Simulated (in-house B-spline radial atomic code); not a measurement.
**Ionising Hs²⁺ with different functionals**

Computed with an all-electron radial atomic-structure program (B-spline basis): scalar-relativistic (spin-free X2C) Hamiltonian, Fermi nucleus of rms radius 5.96664 fm, spin-polarised at highest spin, spherical fractional occupations for the functionals, the average over the highest-spin determinants for Hartree-Fock. The ionisation energy is the difference of two self-consistent energies, [Rn] 5f14 6d5 7s1 → [Rn] 5f14 6d4 7s1, without Breit or QED terms; ε is the level of the shell that loses the electron (its least bound occupied spin orbital). There is no spin-orbit coupling in this Hamiltonian.

Hybrids are left out here: with spherical fractional occupations of an open shell their exact exchange keeps a self-interaction that integer-occupation calculations don't have.

```
           method          rung  ΔSCF (eV)  -ε(6d) (eV)
     Hartree-Fock  Hartree-Fock      29.13        29.92
         LDA VWN5           LDA      29.84        24.42
         LDA PW92           LDA      29.83        24.41
LDA exchange-only           LDA          ?            ?
              PBE           GGA      29.69        24.28
           PBEsol           GGA      29.74        24.32
             BLYP           GGA      29.30        23.87
             RPBE           GGA      29.65        24.24
             PW91           GGA      29.75        24.33
             BP86           GGA      29.75        24.34
             AM05           GGA      29.72        24.30
             OLYP           GGA      29.67        24.22
             TPSS      meta-GGA      29.69        24.28
             SCAN      meta-GGA      29.91        24.52
           r2SCAN      meta-GGA      30.19        24.79
            M06-L      meta-GGA          ?            ?
          revTPSS      meta-GGA      29.72        24.30
```

**Question.** What does M06-L give?

**Answer.** ΔSCF 29.43 eV, and -ε(6d) = 24.08 eV.

**Question.** What does LDA exchange-only give?

**Answer.** ΔSCF 28.80 eV, and -ε(6d) = 23.44 eV.

**Question.** How do they compare with the NIST value?

**Answer.** NIST lists 29.3 eV ± 0.5 (semi-empirical, ground level to ground level). Errors run from -0.50 to +0.89 eV; all lie within about twice that uncertainty, so the table can't rank the methods. Hartree-Fock also lacks correlation.

Timing: 17 timed runs behind this needed 0.41 to 4.9 s of wall time each (median 0.44 s), on one thread (processor not recorded).
